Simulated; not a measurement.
Geometry (Å), basis def2-QZVPP:
```xyz
3

Te     0.00000     0.00000     0.00000
Cl     0.00000     0.00000     2.60951
Cl     0.00000     0.00000    -2.60951
```

Output of a run of the program:

```
WARN dft: RAYON_NUM_THREADS=1 ignored (pool sized by the plan → 1); use --threads N
Functional definition: PBE0
integrals: 0.14 GiB planned
1204 factors; their error is unknown
mean field: 1.60 GiB planned
mean field evaluation 1: about -32335.1408 eV, gradient 1.0e1 eV
mean field evaluation 2: about -32334.9970 eV, gradient 1.2e1 eV
mean field evaluation 4: about -32335.6820 eV, gradient 5.4e-1 eV
mean field evaluation 8: about -32335.7436 eV, gradient 3.3e-2 eV
mean field evaluation 16: about -32335.7436 eV, gradient 5.0e-5 eV
mean field -32335.74360246 eV, -1188.3166594364 hartree, gradient 5.0e-5 eV, S^2 0.754482; 0 other end points of the search recorded, 0 dependent functions left out
reference -32335.74362622 eV, -1188.3166603095 hartree; 30, 29 occupied and 192, 193 virtual orbitals, 1204 factors
Total energy: -32335.74362622 eV, -1188.3166603095 hartree
```

Write an input that produces this run.

One answer among several that fit: 
```yaml
crystal:
  periodic: [false, false, false]
  atoms:
    - {symbol: Te, position_ang: [0.00000000, 0.00000000, 0.00000000]}
    - {symbol: Cl, position_ang: [0.00000000, 0.00000000, 2.60950906]}
    - {symbol: Cl, position_ang: [-0.00000000, -0.00000000, -2.60950906]}
basis:
  gaussian:
    orbitals: def2-QZVPP.json
hamiltonian:
  xc: {name: PBE0}
total_charge: -1
magnetization: {spin_polarized: true, initial_magnetization: 1}
``` A basis named .json is the Basis Set Exchange file of that set.

Keys are those of the program.
